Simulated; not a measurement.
Reactions of C₄H₉ClFGa, SMILES `C[C](C)(C)[Ga]([F])[Cl]`.

Program: an electronic-structure code. Geometries: PBE0-D4/def2-TZVP. ΔE: electronic, gas phase. CCSD(T)/CBS is the MP2 limit (def2-TZVPP, def2-QZVPP) plus CCSD(T) − MP2 in def2-TZVPP, frozen cores. This one scheme is used for every species. DFT in def2-TZVPP. def2 core potentials past Kr. For Ga, Zr outer-core shells are correlated without core-valence functions, which leaves a few kJ/mol of doubt a bond. Scalar relativity is left out up to krypton. One conformer a species, not always the lowest.

```
                                                                                               reaction  B97M-V (kJ/mol)  CCSD(T)/CBS(def2) (kJ/mol)
`C[C](C)(C)[Ga]([F])[Cl]` + `[NH2][Zr]([F])([F])[F]` → `CC(C)(C)[NH][Zr]([F])([F])[F]` + `[F][GaH][Cl]`               19                          33
                                  `C[C](C)(C)[Ga]([F])[Cl]` + ethanol → `CC[O][Ga]([F])[Cl]` + `CC(C)C`              -68                         -56
                                 `C[C](C)(C)[Ga]([F])[Cl]` + `BNCC` → `BN(CC)C(C)(C)C` + `[F][GaH][Cl]`               42                          53
                                      `C[C](C)(C)[Ga]([F])[Cl]` + NH₃ → `[NH2][Ga]([F])[Cl]` + `CC(C)C`              -51                         -46
```

Largest T1 diagnostic: 0.017, for `[NH2][Zr]([F])([F])[F]`.

Wall-clock times of runs on species here: PBE0-D4/def2-TZVP vibrational analysis (9 runs), 7.5 s to 2.9 min each. They ran on 2 to 4 threads of various AMD EPYC, Arm Neoverse and Intel Xeon processors (where recorded), plus one NVIDIA H100 GPU for 2 of the runs. Some shared hosts and GPUs; development build.
